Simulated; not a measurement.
Total energies of `Sc1ccc(-c2ccc(-c3ccc(-c4ccc(-c5ccc(-c6ccc(S)s6)s5)s4)s3)s2)s1` from the program at PBE-D4/def2-SVP, gas phase (1 Eh = 27.2114 eV = 2625.5 kJ/mol). The reference geometry is relaxed at PBE-D4/def2-SVP.

| state | geometry | energy (Eh) |
| --- | --- | --- |
| charge 0 singlet | reference | -4104.44312 |
| charge 1 doublet | reference | -4104.22768 |
| charge -1 doublet | reference | -4104.50575 |
| free S atom (triplet) | – | -397.80063 |
| free C atom (triplet) | – | -37.75124 |
| free H atom (doublet) | – | -0.49863 |

Single mean-field runs in def2-SVP are fitted with def2-universal-jkfit.

Task: Work out the vertical ionisation energy to the doublet.

Result: E(charge 1 doublet) − E(charge 0 singlet) = -4104.22768 − (-4104.44312) = 0.21544 Eh = 5.86 eV. For comparison, −ε of the highest occupied level is 4.49 eV at this level, 1.37 eV less.

Task: Work out the vertical electron affinity, to the doublet.

Result: E(charge 0 singlet) − E(charge -1 doublet) = -4104.44312 − (-4104.50575) = 0.06263 Eh = 1.70 eV. The basis lacks diffuse functions, which makes affinities too small.

Task: Give the fundamental gap IE − EA, the Mulliken electronegativity (IE + EA)/2 and the hardness (IE − EA)/2.

Result: From the values in Eh: IE − EA = 0.21544 − 0.06263 = 0.15281 Eh = 4.16 eV; (IE + EA)/2 = 3.78 eV; (IE − EA)/2 = 2.08 eV. The HOMO–LUMO gap of the same run is 1.50 eV, 2.66 eV smaller than the fundamental gap.

Task: What is the binding energy per atom against free atoms?

Result: Atoms: 8 × (-397.80063) + 24 × (-37.75124) + 14 × (-0.49863) = -4095.41562 Eh. Binding: -4095.41562 − (-4104.44312) = 9.02750 Eh = 245.65 eV, or 5.34 eV for each of 46 atoms (no zero-point energy, no counterpoise term).

Time and hardware: 3 timed runs behind this (PBE-D4/def2-SVP single point; inputs of 46 atoms) took 4.5 to 7 s of wall time each, on one NVIDIA H100 GPU, with 2 threads of AMD EPYC 7R13. Launch command: `dft run in.yaml --threads 2 --pin off --events-out ev --progress --plain --max-ram 20480MiB --backend cuda --devices 0, --max-vram 18GiB`. The hosts and some GPUs were shared with other jobs. The program was a development build.
